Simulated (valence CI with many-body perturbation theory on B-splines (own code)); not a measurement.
Results of a calculation; reference values are marked as such.
Es LXVI: what each term of the Hamiltonian does

Level of theory: relativistic CI+MBPT: six valence electrons over a frozen Dirac-Fock core [Ar] 3d10, a basis of 9 s, 9 p, 8 d, 6 f, 3 g, 1 h functions for each j, with the one-electron correlation potential Σ1, the two-electron term Σ2, the three-electron term Σ3, Breit, model QED; selected CI, second order for the rest, scaled by the run's own slope (own B-spline code, finite nucleus).

The last digits are not significant, and no measured levels were compared; by estimate large intervals hold to a few tenths of a per cent, small ones and those within an open d or f shell to about a per cent. Among the levels kept, up to 680 cm⁻¹ of a level comes from second order outside the variational space, and about a tenth of that is noise between levels of different J, which matters for small intervals.

Each rung adds one term. CI alone is the Dirac-Coulomb CI over the frozen core; QED comes last and gives the full result, which names the levels. Energies are above (4s^2 4p1/2^2 4p3/2^2) J=2 on the same rung, in eV.

Levels are named by their leading jj configuration (3d3/2^4 stands for four electrons in 3d with j = 3/2), which in mixed levels can hold well under half, so a name can repeat and another be missing.

| Level | CI alone |
| --- | --- |
| (4s^2 4p1/2^2 4p3/2^2) J=0 | 13.54 |
| (4s^2 4p1/2^2 4p3/2 4d3/2) J=2 | 248.72 |
| (4s^2 4p1/2^2 4p3/2 4d3/2) J=0 | 253.17 |
| (4s^2 4p1/2^2 4p3/2 4d3/2) J=1 | 254.82 |
| (4s^2 4p1/2^2 4p3/2 4d3/2) J=3 | 255.28 |
| (4s^2 4p1/2^2 4p3/2 4d5/2) J=4 | 343.28 |
| (4s^2 4p1/2^2 4p3/2 4d5/2) J=2 | 350.52 |
| (4s^2 4p1/2^2 4p3/2 4d5/2) J=3 | 366.20 |
| (4s^2 4p1/2^2 4p3/2 4d5/2) J=1 | 371.97 |
| (4s^2 4p1/2 4p3/2^3) J=1 | 460.80 |
| (4s^2 4p1/2 4p3/2^3) J=2 | 467.24 |
| (4s^2 4p1/2^2 4d3/2^2) J=2 | 502.48 |
| (4s^2 4p1/2^2 4d3/2^2) J=0 | 516.77 |
| (4s^2 4p1/2^2 4d3/2 4d5/2) J=3 | 601.82 |
| (4s^2 4p1/2^2 4d3/2 4d5/2) J=4 | 605.11 |
| (4s^2 4p1/2^2 4d3/2 4d5/2) J=2 | 608.29 |

Question: What do these energies become with core correlation, Breit and QED?

Answer: (4s^2 4p1/2^2 4p3/2^2) J=0 13.52 (-0.024); (4s^2 4p1/2^2 4p3/2 4d3/2) J=2 246.59 (-2.134); (4s^2 4p1/2^2 4p3/2 4d3/2) J=0 251.22 (-1.952); (4s^2 4p1/2^2 4p3/2 4d3/2) J=1 252.57 (-2.249); (4s^2 4p1/2^2 4p3/2 4d3/2) J=3 252.94 (-2.343); (4s^2 4p1/2^2 4p3/2 4d5/2) J=4 339.87 (-3.406); (4s^2 4p1/2^2 4p3/2 4d5/2) J=2 346.87 (-3.645); (4s^2 4p1/2^2 4p3/2 4d5/2) J=3 361.85 (-4.352); (4s^2 4p1/2^2 4p3/2 4d5/2) J=1 368.01 (-3.961); (4s^2 4p1/2 4p3/2^3) J=1 457.35 (-3.449); (4s^2 4p1/2 4p3/2^3) J=2 463.56 (-3.679); (4s^2 4p1/2^2 4d3/2^2) J=2 498.13 (-4.344); (4s^2 4p1/2^2 4d3/2^2) J=0 512.47 (-4.299); (4s^2 4p1/2^2 4d3/2 4d5/2) J=3 596.06 (-5.760); (4s^2 4p1/2^2 4d3/2 4d5/2) J=4 599.46 (-5.646); (4s^2 4p1/2^2 4d3/2 4d5/2) J=2 602.39 (-5.903).

Question: How does the ionisation energy move along the ladder, and which term matters most?

Answer: CI alone 4629.9, + Σ1 4631.6, + Σ2 4632.4, + Σ3 4631.7, + Breit 4627.3, + QED 4626.5 eV. The largest step is Breit, -4.4 eV. NIST lists 4620 ± 30 eV (theoretical).

Cost: the calculation behind this took 13 min on one thread of Intel Xeon at 2.3 GHz. The host was shared, so the time is rough.
